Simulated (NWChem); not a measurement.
System: Ga2Cl2F4; SMILES of its parts [F][Ga]([F])[Cl].[F][Ga]([F])[Cl]

Here is an NWChem input.

```
start job
memory heap 200 mb stack 900 mb global 1100 mb
geometry units angstroms noautoz
  Ga    -0.000024    -1.611464    -0.004665
  Ga     0.000024     1.611464    -0.004665
  Cl     1.664383    -0.000126    -0.001256
  F     -0.000967    -2.442597     1.515900
  F      0.000546    -2.435553    -1.529051
  Cl    -1.664383     0.000126    -0.001256
  F      0.000967     2.442597     1.515900
  F     -0.000546     2.435553    -1.529051
end
basis spherical
  * library def2-svp
end
dft
  xc xpbe96 cpbe96
  grid coarse
  iterations 150
  mulliken
end
task dft gradient
```

Excerpt of the output:

```
             Northwest Computational Chemistry Package (NWChem) 7.3.0
             --------------------------------------------------------

 C2V symmetry detected

                             Geometry "geometry" -> ""
                             -------------------------

 Output coordinates in angstroms (scale by  1.889725989 to convert to a.u.)

  No.       Tag          Charge          X              Y              Z
 ---- ---------------- ---------- -------------- -------------- --------------
    1 Ga                  31.0000     0.00000000    -1.61146400    -0.00035703
    2 Ga                  31.0000     0.00000000     1.61146400    -0.00035703
    3 Cl                  17.0000     1.66438300     0.00000000     0.00305197
    4 F                    9.0000     0.00000000    -2.44259704     1.52020797
    5 F                    9.0000     0.00000000    -2.43555297    -1.52474303
    6 Cl                  17.0000    -1.66438300     0.00000000     0.00305197
    7 F                    9.0000     0.00000000     2.44259704     1.52020797
    8 F                    9.0000     0.00000000     2.43555297    -1.52474303

 Effective nuclear repulsion energy (a.u.)    1418.1128081410

      Symmetry information
      --------------------

 Group name             C2v
 Group number             16
 Group order               4
 No. of unique centers     4

  pbe96 is a nonlocal functional; adding pw91lda local functional.

                                 NWChem DFT Module
                                 -----------------

 Summary of "ao basis" -> "ao basis" (spherical)
 ------------------------------------------------------------------------------
       Tag                 Description            Shells   Functions and Types
 ---------------- ------------------------------  ------  ---------------------
 Ga                         def2-svp                12       32   5s4p3d
 Cl                         def2-svp                 8       18   4s3p1d
 F                          def2-svp                 6       14   3s2p1d

      Symmetry analysis of basis
      --------------------------

        a1         55
        a2         23
        b1         31
        b2         47

            General Information
            -------------------
          SCF calculation type: DFT
          Wavefunction type:  closed shell.
          No. of atoms     :     8
          No. of electrons :   132
           Alpha electrons :    66
            Beta electrons :    66
          Charge           :     0
          Spin multiplicity:     1
          Use of symmetry is: on ; symmetry adaption is: on
          Maximum number of iterations: 150
          AO basis - number of functions:   156
                     number of shells:    64
          Convergence on energy requested:  1.00D-06
          Convergence on density requested:  1.00D-05
          Convergence on gradient requested:  5.00D-04

              XC Information
              --------------
          PerdewBurkeErnzerhof Exchange Functional  1.000
            Perdew 1991 LDA Correlation Functional  1.000 local
           PerdewBurkeErnz. Correlation Functional  1.000 non-local

             Grid Information
             ----------------
          Grid used for XC integration:  coarse
          Radial quadrature: Mura-Knowles
          Angular quadrature: Lebedev.
          Tag              B.-S. Rad. Rad. Pts. Rad. Cut. Ang. Pts.
          ---              ---------- --------- --------- ---------
          Ga                  1.30       95          11.0       302
          Cl                  1.00       70           8.0       302
          F                   0.50       35          12.0       302
          Grid pruning is: on
          Number of quadrature shells:   235
          Spatial weights used:  Erf1

      Superposition of Atomic Density Guess
      -------------------------------------

 Sum of atomic energies:       -5161.76880599

      Non-variational initial energy
      ------------------------------

 Total energy =   -5162.514717
 1-e energy   =  -10028.632202
 2-e energy   =    3448.004677
 HOMO         =      -0.449587
 LUMO         =      -0.060489

      Symmetry analysis of molecular orbitals - initial
      -------------------------------------------------

  Numbering of irreducible representations:

     1 a1          2 a2          3 b1          4 b2

  Orbital symmetries:

     1 a1          2 b2          3 a1          4 b1          5 a1
     6 b2          7 b2          8 a1          9 a1         10 b2
    11 b1         12 a2         13 b2         14 a1         15 b2
    16 a1         17 a1         18 b1         19 a1         20 b1
    21 b2         22 a2         23 a1         24 b1         25 a1
    26 b2         27 a1         28 b2         29 a1         30 b2
    31 a2         32 b1         33 a1         34 b2         35 a1
    36 b2         37 a1         38 b1         39 b2         40 a2
    41 b1         42 a1         43 a2         44 b2         45 a1
    46 b2         47 a1         48 b1         49 b2         50 a1
    51 a1         52 b2         53 a2         54 a1         55 b2
    56 b1         57 b1         58 a2         59 a1         60 b2
    61 a1         62 b2         63 a2         64 a1         65 b1
    66 b1         67 a1         68 b2         69 b1         70 a1
    71 a1         72 b2         73 a2         74 b2         75 a1
    76 b2

     ---------------------------------------------
      Total Density - Mulliken Population Analysis
     ---------------------------------------------

    Atom       Charge   Shell Charges
 -----------   ------   -------------------------------------------------------
    1 Ga  31    29.34   2.00  2.00  2.00  0.58  0.05  6.00  5.98  0.42  0.19  8.13  1.82  0.19
    2 Ga  31    29.34   2.00  2.00  2.00  0.58  0.05  6.00  5.98  0.42  0.19  8.13  1.82  0.19
    3 Cl  17    17.27   2.00  1.99  1.21  0.72  5.94  2.08  3.33  0.01
    4 F    9     9.70   1.99  1.15  0.80  3.55  2.20  0.00
    5 F    9     9.70   1.99  1.15  0.80  3.55  2.20  0.00
    6 Cl  17    17.27   2.00  1.99  1.21  0.72  5.94  2.08  3.33  0.01
    7 F    9     9.70   1.99  1.15  0.80  3.55  2.20  0.00
    8 F    9     9.70   1.99  1.15  0.80  3.55  2.20  0.00

   convergence    iter        energy       DeltaE   RMS-Dens  Diis-err
 ---------------- ----- ----------------- --------- --------- ---------
 d= 0,ls=0.0,diis     1  -5167.0549513711 -6.59D+03  2.94D-02  2.47D+00
 d= 0,ls=0.0,diis     2  -5165.3414237217  1.71D+00  2.03D-02  2.13D+01
 d= 0,ls=0.0,diis     3  -5167.3464225706 -2.00D+00  2.09D-03  1.20D-01
 d= 0,ls=0.0,diis     4  -5167.3516449998 -5.22D-03  1.00D-03  4.98D-02
 d= 0,ls=0.0,diis     5  -5167.3563956507 -4.75D-03  1.89D-04  8.78D-04
  Resetting Diis
 d= 0,ls=0.0,diis     6  -5167.3564931777 -9.75D-05  5.68D-05  1.68D-04
 d= 0,ls=0.0,diis     7  -5167.3565078429 -1.47D-05  1.34D-05  1.43D-06
 d= 0,ls=0.0,diis     8  -5167.3565077435  9.94D-08  7.95D-06  2.74D-06

         Total DFT energy =    -5167.356507743522
      One electron energy =   -10022.770587262045
           Coulomb energy =     3684.583812290136
    Exchange-Corr. energy =     -247.282540912591
 Nuclear repulsion energy =     1418.112808140977

 Numeric. integr. density =      132.000232081092

                  Occupations of the irreducible representations
                  ----------------------------------------------

                     irrep           alpha         beta
                     --------     --------     --------
                     a1               25.0         25.0
                     a2                8.0          8.0
                     b1               13.0         13.0
                     b2               20.0         20.0

                       DFT Final Molecular Orbital Analysis
                       ------------------------------------

 Vector   64  Occ=2.000000D+00  E=-3.425929D-01  Symmetry=b2
              MO Center= -4.4D-15,  2.6D-13, -1.1D-03, r^2= 8.5D+00
   Bfn.  Coefficient  Atom+Function         Bfn.  Coefficient  Atom+Function
  ----- ------------  ---------------      ----- ------------  ---------------
    87      0.246132  4 F  py               101     -0.246806  5 F  py
   133      0.246132  7 F  py               147     -0.246806  8 F  py
    88      0.225794  4 F  pz               102      0.224706  5 F  pz
   134     -0.225794  7 F  pz               148     -0.224706  8 F  pz
    90     -0.175611  4 F  py               104      0.176059  5 F  py

 Vector   65  Occ=2.000000D+00  E=-3.378631D-01  Symmetry=a1
              MO Center=  3.3D-14, -8.1D-13, -1.6D-03, r^2= 7.6D+00
   Bfn.  Coefficient  Atom+Function         Bfn.  Coefficient  Atom+Function
  ----- ------------  ---------------      ----- ------------  ---------------
    87      0.257886  4 F  py               101     -0.258862  5 F  py
   133     -0.257886  7 F  py               147      0.258862  8 F  py
    77      0.224603  3 Cl pz               123      0.224603  6 Cl pz
    90     -0.182668  4 F  py               104      0.183314  5 F  py
   136      0.182668  7 F  py               150     -0.183314  8 F  py

 Vector   66  Occ=2.000000D+00  E=-3.376642D-01  Symmetry=b1
              MO Center= -4.7D-15, -5.5D-13, -2.4D-03, r^2= 6.6D+00
   Bfn.  Coefficient  Atom+Function         Bfn.  Coefficient  Atom+Function
  ----- ------------  ---------------      ----- ------------  ---------------
    77      0.305317  3 Cl pz               123     -0.305317  6 Cl pz
    86      0.257473  4 F  px               100     -0.258174  5 F  px
   132      0.257473  7 F  px               146     -0.258174  8 F  px
    74      0.231164  3 Cl pz               120     -0.231164  6 Cl pz
    89     -0.177427  4 F  px               103      0.177906  5 F  px

 Vector   67  Occ=0.000000D+00  E=-1.145931D-01  Symmetry=a1
              MO Center=  8.9D-15,  2.2D-13,  2.1D-04, r^2= 5.8D+00
   Bfn.  Coefficient  Atom+Function         Bfn.  Coefficient  Atom+Function
  ----- ------------  ---------------      ----- ------------  ---------------
     4      0.516319  1 Ga s                 36      0.516319  2 Ga s
     5      0.405803  1 Ga s                 37      0.405803  2 Ga s
    75      0.297386  3 Cl px               121     -0.297386  6 Cl px
     3     -0.277239  1 Ga s                 35     -0.277239  2 Ga s
    67     -0.219704  3 Cl s                113     -0.219704  6 Cl s

 Vector   68  Occ=0.000000D+00  E=-1.046295D-01  Symmetry=b2
              MO Center= -2.0D-15, -2.1D-13,  7.4D-04, r^2= 4.8D+00
   Bfn.  Coefficient  Atom+Function         Bfn.  Coefficient  Atom+Function
  ----- ------------  ---------------      ----- ------------  ---------------
     4      0.791009  1 Ga s                 36     -0.791009  2 Ga s
    76      0.356006  3 Cl py               122      0.356006  6 Cl py
     3     -0.330352  1 Ga s                 35      0.330352  2 Ga s
    73      0.213235  3 Cl py               119      0.213235  6 Cl py
    13      0.183364  1 Ga py                45      0.183364  2 Ga py

 Vector   69  Occ=0.000000D+00  E=-3.312744D-02  Symmetry=b1
              MO Center=  6.7D-15,  2.4D-15, -3.7D-04, r^2= 7.0D+00
   Bfn.  Coefficient  Atom+Function         Bfn.  Coefficient  Atom+Function
  ----- ------------  ---------------      ----- ------------  ---------------
    15      0.559239  1 Ga px                47      0.559239  2 Ga px
    12      0.373760  1 Ga px                44      0.373760  2 Ga px
    68     -0.357940  3 Cl s                114      0.357940  6 Cl s
    67     -0.201730  3 Cl s                113      0.201730  6 Cl s
     9     -0.164738  1 Ga px                41     -0.164738  2 Ga px

     ---------------------------------------------
      Total Density - Mulliken Population Analysis
     ---------------------------------------------

    Atom       Charge   Shell Charges
 -----------   ------   -------------------------------------------------------
    1 Ga  31    30.24   2.00  2.00  1.99  0.88 -0.08  6.00  5.98  0.84  0.32  8.05  1.85  0.42
    2 Ga  31    30.24   2.00  2.00  1.99  0.88 -0.08  6.00  5.98  0.84  0.32  8.05  1.85  0.42
    3 Cl  17    17.14   2.00  1.98  1.30  0.66  5.93  2.15  3.11  0.02
    4 F    9     9.31   1.99  1.13  0.81  3.31  2.06  0.00
    5 F    9     9.31   1.99  1.13  0.81  3.31  2.06  0.00
    6 Cl  17    17.14   2.00  1.98  1.30  0.66  5.93  2.15  3.11  0.02
    7 F    9     9.31   1.99  1.13  0.81  3.31  2.06  0.00
    8 F    9     9.31   1.99  1.13  0.81  3.31  2.06  0.00

     -------------------------------------------
      Total Density - Lowdin Population Analysis
     -------------------------------------------

    Atom       Charge   Shell Charges
 -----------   ------   -------------------------------------------------------
    1 Ga  31    31.04   2.00  2.00  1.92  0.62  0.21  5.99  5.83  1.00  0.62  7.79  2.06  0.98
    2 Ga  31    31.04   2.00  2.00  1.92  0.62  0.21  5.99  5.83  1.00  0.62  7.79  2.06  0.98
    3 Cl  17    16.70   2.00  1.96  1.04  0.71  5.82  2.24  2.92  0.02
    4 F    9     9.13   1.98  1.02  0.76  3.18  2.20  0.00
    5 F    9     9.13   1.98  1.02  0.76  3.18  2.20  0.00
    6 Cl  17    16.70   2.00  1.96  1.04  0.71  5.82  2.24  2.92  0.02
    7 F    9     9.13   1.98  1.02  0.76  3.18  2.20  0.00
    8 F    9     9.13   1.98  1.02  0.76  3.18  2.20  0.00

     Multipole analysis of the density
     ---------------------------------

     L   x y z        total         alpha         beta         nuclear
     -   - - -        -----         -----         ----         -------
     0   0 0 0     -0.000000    -66.000000    -66.000000    132.000000

     1   1 0 0     -0.000000     -0.000000     -0.000000      0.000000
     1   0 1 0     -0.000000     -0.000000     -0.000000     -0.000000
     1   0 0 1      0.003430      0.001715      0.001715      0.000000

     2   2 0 0    -52.258319   -194.300946   -194.300946    336.343573
     2   1 1 0      0.000000      0.000000      0.000000      0.000000
     2   1 0 1     -0.000000     -0.000000     -0.000000      0.000000
     2   0 2 0    -63.292883   -701.524863   -701.524863   1339.756842
     2   0 1 1     -0.000000     -0.000000     -0.000000      0.000000
     2   0 0 2    -63.718450   -180.854829   -180.854829    297.991208

            General Information
            -------------------
          SCF calculation type: DFT
          Wavefunction type:  closed shell.
          No. of atoms     :     8
          No. of electrons :   132
           Alpha electrons :    66
            Beta electrons :    66
          Charge           :     0
          Spin multiplicity:     1
          Use of symmetry is: on ; symmetry adaption is: on
          Maximum number of iterations: 150
          AO basis - number of functions:   156
                     number of shells:    64
          Convergence on energy requested:  1.00D-06
          Convergence on density requested:  1.00D-05
          Convergence on gradient requested:  5.00D-04

[...]

                         DFT ENERGY GRADIENTS

    atom               coordinates                        gradient
                 x          y          z           x          y          z
   1 Ga      0.000000  -3.045225  -0.000675    0.000000  -0.004641  -0.000026
   2 Ga      0.000000   3.045225  -0.000675   -0.000000   0.004641  -0.000026
   3 Cl      3.145228   0.000000   0.005767   -0.007088   0.000000  -0.000007
   4 F       0.000000  -4.615839   2.872777    0.000000   0.005008  -0.008800
   5 F       0.000000  -4.602528  -2.881347    0.000000   0.004986   0.008834
   6 Cl     -3.145228   0.000000   0.005767    0.007088   0.000000  -0.000007
   7 F       0.000000   4.615839   2.872777    0.000000  -0.005008  -0.008800
   8 F       0.000000   4.602528  -2.881347   -0.000000  -0.004986   0.008834
```

Level: PBE/def2-SVP. The geometry was optimised at PBE0/def2-SVP.
